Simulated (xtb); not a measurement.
C4H12NSi, charge +1, singlet, from a rough starting geometry (a state made from the parent by changing its charge); GFN2-xTB (xtb).

The xtb input:
```
$ xtb mol.xyz --gfn 2 --chrg 1 --opt vtight --json

# file mol.xyz
18

C     -1.84804747    -1.19821037     0.55050818
C     -1.42739348    -0.26435056    -0.52935116
N     -0.12357297     0.38013331    -0.22446277
Si    -0.13690630     1.89266543     0.42652147
C      1.08158603    -0.44114822    -0.53408337
C      2.38067041     0.10789298    -0.08457291
H     -2.02446332    -0.64660703     1.43524032
H     -1.17465284    -1.93174483     0.79455363
H     -2.81011883    -1.64575191     0.29211021
H     -2.17525952     0.47388894    -0.71978840
H     -1.29507417    -0.82319490    -1.42424618
H     -1.49371982     2.53988542     0.55522311
H      1.05400293     2.60982462     0.89681670
H      0.82845867    -1.44175877    -0.08956205
H      1.07208746    -0.56760365    -1.61458613
H      3.15389455    -0.53537931    -0.30222407
H      2.56767766     1.14744969    -0.51740229
H      2.33715695     0.35336016     1.02657327
```

It wrote (shortened):

```
   ID    Z sym.   atoms
    1    6 C      1, 2, 5, 6
    2    7 N      3
    3   14 Si     4
    4    1 H      7-18

           -------------------------------------------------
          |                Calculation Setup                |
           -------------------------------------------------

           -------------------------------------------------
          |                 G F N 2 - x T B                 |
           -------------------------------------------------

          ...................................................
          :                      SETUP                      :
          :.................................................:
          :  # basis functions                  42          :
          :  # atomic orbitals                  41          :
          :  # shells                           25          :
          :  # electrons                        36          :
          :  max. iterations                   250          :
          :  Hamiltonian                  GFN2-xTB          :
          :  restarted?                      false          :
          :  GBSA solvation                  false          :
          :  PC potential                    false          :
          :  electronic temp.          300.0000000     K    :
          :  accuracy                    1.0000000          :
          :  -> integral cutoff          0.2500000E+02      :
          :  -> integral neglect         0.1000000E-07      :
          :  -> SCF convergence          0.1000000E-05 Eh   :
          :  -> wf. convergence          0.1000000E-03 e    :
          :  Broyden damping             0.4000000          :
          :  net charge                          1          :
          :  unpaired electrons                  0          :
          ...................................................

 iter      E             dE          RMSdq      gap      omega  full diag
   1    -19.1319523 -0.191320E+02  0.540E+00    3.88       0.0  T
   2    -19.2067529 -0.748006E-01  0.403E+00    3.10       1.0  T
   3    -19.2073955 -0.642645E-03  0.199E+00    3.28       1.0  T
   4    -19.2008121  0.658344E-02  0.875E-01    2.74       1.0  T
   5    -19.2097371 -0.892505E-02  0.528E-01    3.25       1.0  T
   6    -19.2110077 -0.127055E-02  0.124E-01    3.11       1.0  T
   7    -19.2110223 -0.146522E-04  0.462E-02    3.13       1.0  T
   8    -19.2110270 -0.464131E-05  0.122E-02    3.14       1.9  T
[...]
 * total energy  :   -18.9442607 Eh     change       -0.1932739E-04 Eh
 * total energy  :   -18.9442660 Eh     change       -0.5318400E-05 Eh
 * total energy  :   -18.9442728 Eh     change       -0.6814314E-05 Eh
 * total energy  :   -18.9442764 Eh     change       -0.3616188E-05 Eh
 * total energy  :   -18.9442804 Eh     change       -0.3916011E-05 Eh
 * total energy  :   -18.9442843 Eh     change       -0.3979596E-05 Eh
 * total energy  :   -18.9442866 Eh     change       -0.2257830E-05 Eh
 * total energy  :   -18.9442876 Eh     change       -0.1041701E-05 Eh
 * total energy  :   -18.9442883 Eh     change       -0.7061783E-06 Eh
 * total energy  :   -18.9442891 Eh     change       -0.7219280E-06 Eh
 * total energy  :   -18.9442896 Eh     change       -0.4906141E-06 Eh
 * total energy  :   -18.9442896 Eh     change       -0.8587601E-07 Eh
   *** GEOMETRY OPTIMIZATION CONVERGED AFTER 16 ITERATIONS ***
         :: total energy             -18.944289637048 Eh    ::
[...]
largest (>0.10) Wiberg bond orders for each atom

 ---------------------------------------------------------------------------
     #   Z sym  total        # sym  WBO       # sym  WBO       # sym  WBO
 ---------------------------------------------------------------------------
     1   6 C    3.986 --     2 C    1.012     7 H    0.983     8 H    0.981
                             9 H    0.974
     2   6 C    3.950 --     1 C    1.012    10 H    0.964    11 H    0.962
                             3 N    0.961
     3   7 N    3.559 --     4 Si   1.488     5 C    0.973     2 C    0.961
     4  14 Si   3.464 --     3 N    1.488    12 H    0.885    13 H    0.884
     5   6 C    3.952 --     6 C    1.026     3 N    0.973    15 H    0.956
                            14 H    0.954
     6   6 C    3.988 --     5 C    1.026    18 H    0.972    17 H    0.972
                            16 H    0.970
     7   1 H    0.997 --     1 C    0.983
     8   1 H    0.996 --     1 C    0.981
     9   1 H    0.992 --     1 C    0.974
    10   1 H    0.994 --     2 C    0.964
    11   1 H    0.992 --     2 C    0.962
    12   1 H    0.997 --     4 Si   0.885
    13   1 H    0.996 --     4 Si   0.884
    14   1 H    0.992 --     5 C    0.954
    15   1 H    0.993 --     5 C    0.956
    16   1 H    0.991 --     6 C    0.970
    17   1 H    0.996 --     6 C    0.972
    18   1 H    0.996 --     6 C    0.972
 ---------------------------------------------------------------------------

Topologies differ in total number of bonds
Writing topology from bond orders to xtbtopo.mol

molecular dipole:
                 x           y           z       tot (Debye)
 q only:       -0.102       1.840       0.325
   full:       -0.121       2.175       0.426       5.642
molecular quadrupole (traceless):
                xx          xy          yy          xz          yz          zz
 q only:        0.339       0.268       6.848      -0.311       4.238      -7.187
  q+dip:       -0.938      -0.676       8.901      -0.055       5.826      -7.964
   full:       -1.849      -0.295       8.640      -0.464       4.720      -6.792

optimized geometry written to: xtbopt.xyz

           -------------------------------------------------
          | TOTAL ENERGY              -18.944289637048 Eh   |
          | GRADIENT NORM               0.000050794809 Eh/α |
          | HOMO-LUMO GAP               2.961699274830 eV   |
           -------------------------------------------------

normal termination of xtb
```
